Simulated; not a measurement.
Valence configurations of Ra II (all share [Rn]). Calculated with a radial shooting solver on a logarithmic mesh with Libxc functionals: Dirac Kohn-Sham, BLYP, spin-unpolarised, spherical densities, finite nucleus; open shells fill j = l - 1/2 first; Fermi nuclear charge, rms radius 5.7211 fm. Order these by energy: 5f1; 7p1; 7s0.5 7p0.5; 6d1; 5f0.5 6d0.5; 7s1.

Answer. From the lowest, in eV above it: 7s1 0.000; 7s0.5 7p0.5 1.294; 6d1 1.545; 7p1 2.607; 5f0.5 6d0.5 3.521; 5f1 5.531. NIST lists [Rn] 7s1 as the ground configuration; this level of theory agrees among the configurations tried. The energies are those of spherical spin-averaged densities, not of single terms.

Timing: 6 timed runs behind this needed 0.23 to 0.31 s of wall time each (median 0.24 s), on one thread (processor not recorded).
